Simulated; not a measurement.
Polarisability of the einsteinium ion Es4+, [Rn] 5f9, at imaginary frequency. All-electron calculation, scalar-relativistic Kohn-Sham, LDA (Slater exchange, VWN5 correlation), spin-polarised, spherical densities, finite nucleus; open shells are filled with parallel spins first (spin-orbit coupling, left out, can overturn this in heavy ions); Fermi nuclear charge, rms radius 5.85 fm (estimated from 0.836 A^(1/3) + 0.57 fm). Program: a radial shooting solver on a logarithmic mesh with Libxc functionals. Response by self-consistent Sternheimer equations with the Hartree and adiabatic LDA kernel, the relativistic mass of each level held fixed and spin-orbit coupling left out.

w (hartree),alpha1(iw) (bohr^3)
0.00266,5.621
0.0143,5.620
0.0360,5.616
0.0697,5.603
0.118,5.568
0.186,5.494
0.280,5.349
0.413,5.089
0.605,4.660
0.892,4.012
1.35,3.132
2.12,2.118
3.59,1.173
6.94,0.4758
17.5,0.1102

Static values: alpha1 = 5.621 bohr^3 (0.8330 angstrom^3; uncoupled 11.41). C6 = 37.81, triple-dipole C9 = 147.7 atomic units. One-pole (London) frequency 4 C6 / (3 alpha1^2) = 1.596 hartree, against 1.795 for minus the highest occupied eigenvalue.

Time and hardware: the calculation behind this needed 4.6 s (wall time) on one thread (processor not recorded).
